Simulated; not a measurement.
No III, 100 electrons, occupied as [Rn] 5f14.

All-electron calculation, scalar-relativistic Kohn-Sham, BLYP, spin-unpolarised, spherical densities, finite nucleus; Fermi nuclear charge, rms radius 5.9 fm (estimated from 0.836 A^(1/3) + 0.57 fm). Program: a radial shooting solver on a logarithmic mesh with Libxc functionals.

Energy parts (hartree):
part                       energy
total                 -36542.3348
kinetic                45158.4832
electron-nucleus      -94481.3557
Hartree                13353.1240
exchange-correlation    -572.5863

Orbitals (lengths in bohr, moments of r in powers of bohr; <r^-3> diverges for s and p1/2; r(max) is where P^2 peaks):
[
 {"orbital": "1s", "occ.": "2", "eigenvalue (hartree)": "-5511.093", "<r^2>": "0.0001927", "<r>": "0.01161", "r(max)": "0.006633", "<r^-3>": "-"},
 {"orbital": "2s", "occ.": "2", "eigenvalue (hartree)": "-1074.188", "<r^2>": "0.002837", "<r>": "0.04870", "r(max)": "0.04084", "<r^-3>": "-"},
 {"orbital": "2p", "occ.": "6", "eigenvalue (hartree)": "-855.2969", "<r^2>": "0.002706", "<r>": "0.04691", "r(max)": "0.03612", "<r^-3>": "74730"},
 {"orbital": "3s", "occ.": "2", "eigenvalue (hartree)": "-280.1228", "<r^2>": "0.01824", "<r>": "0.1261", "r(max)": "0.1166", "<r^-3>": "-"},
 {"orbital": "3p", "occ.": "6", "eigenvalue (hartree)": "-220.7424", "<r^2>": "0.02051", "<r>": "0.1329", "r(max)": "0.1221", "<r^-3>": "18890"},
 {"orbital": "3d", "occ.": "10", "eigenvalue (hartree)": "-177.2425", "<r^2>": "0.01727", "<r>": "0.1216", "r(max)": "0.1004", "<r^-3>": "1886"},
 {"orbital": "4s", "occ.": "2", "eigenvalue (hartree)": "-75.73718", "<r^2>": "0.08242", "<r>": "0.2703", "r(max)": "0.2584", "<r^-3>": "-"},
 {"orbital": "4p", "occ.": "6", "eigenvalue (hartree)": "-56.42923", "<r^2>": "0.09940", "<r>": "0.2959", "r(max)": "0.2815", "<r^-3>": "5242"},
 {"orbital": "4d", "occ.": "10", "eigenvalue (hartree)": "-39.85206", "<r^2>": "0.1073", "<r>": "0.3057", "r(max)": "0.2840", "<r^-3>": "486.3"},
 {"orbital": "4f", "occ.": "14", "eigenvalue (hartree)": "-23.30221", "<r^2>": "0.1006", "<r>": "0.2945", "r(max)": "0.2420", "<r^-3>": "112.7"},
 {"orbital": "5s", "occ.": "2", "eigenvalue (hartree)": "-17.89705", "<r^2>": "0.3326", "<r>": "0.5455", "r(max)": "0.5235", "<r^-3>": "-"},
 {"orbital": "5p", "occ.": "6", "eigenvalue (hartree)": "-11.66376", "<r^2>": "0.4330", "<r>": "0.6211", "r(max)": "0.5883", "<r^-3>": "1377"},
 {"orbital": "5d", "occ.": "10", "eigenvalue (hartree)": "-5.93536", "<r^2>": "0.5824", "<r>": "0.7160", "r(max)": "0.6543", "<r^-3>": "107.7"},
 {"orbital": "5f", "occ.": "14", "eigenvalue (hartree)": "-0.76384", "<r^2>": "1.364", "<r>": "1.049", "r(max)": "0.7848", "<r^-3>": "13.18"},
 {"orbital": "6s", "occ.": "2", "eigenvalue (hartree)": "-2.89392", "<r^2>": "1.627", "<r>": "1.206", "r(max)": "1.096", "<r^-3>": "-"},
 {"orbital": "6p", "occ.": "6", "eigenvalue (hartree)": "-1.49356", "<r^2>": "2.730", "<r>": "1.554", "r(max)": "1.351", "<r^-3>": "195.9"}
]

The highest occupied level is 5f at -20.785 eV. The electron density at the nucleus is 1.637e+07 e/bohr^3 (large components only). Summed over all electrons, <r^2> = 51.42 bohr^2, which gives a Langevin (diamagnetic) susceptibility term of -40.7 x 10^-6 cm^3/mol. For comparison, the ionisation energy in NIST's Atomic Spectra Database is 25.8 eV (semi-empirical). In exact Kohn-Sham theory the highest level is minus the ionisation energy, but local and semilocal functionals leave it too shallow, through self-interaction and a potential that decays too fast; potentials with the right tail come closer. The density falls to 0.001 e/bohr^3 at r = 3.45 bohr.

Beside tabulated values, note that scalar-relativistic runs lack spin-orbit coupling.

The run behind this took 0.31 s of wall time on one thread (processor not recorded).
